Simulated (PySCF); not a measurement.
The numbers are results of PySCF with ωB97X-D3(BJ)/def2-TZVP // PBE0-D3(BJ)/def2-TZVP, not measurements. Gas-phase values, no solvent. One relaxed conformer stands for a flexible species; it need not be the lowest. Delta-SCF ions had no search for a lower state. Excitations are Tamm–Dancoff values on a coarser integration grid. The basis has no diffuse functions, so Rydberg states are missing or too high.

Reference species (SMILES): `C=C(O)C[SiH3]` (C–C–O–H torsion 0°, O–C–C–Si torsion -69°) (neutral, multiplicity 1).

| Item | Result |
|---|---|
| vertical ionisation energy (Delta-SCF) | 8.81 eV |
| brightest of the four lowest singlets (TDA) | 7.24 eV |
| HOMO | -8.96 eV |

Changed species: `C=C[C@@H](O)[SiH3]` (C–C–C–Si torsion 120°, Si–C–O–H torsion -66°).

### Question
Predict the effect on the vertical ionisation energy (Delta-SCF), brightest of the four lowest singlets (TDA) and HOMO.

### Answer
the vertical ionisation energy (Delta-SCF) goes up by 0.54 eV, to 9.35 eV; the brightest of the four lowest singlets (TDA) rises by 0.71 eV, to 7.95 eV; the HOMO falls by 0.55 eV, to -9.51 eV.
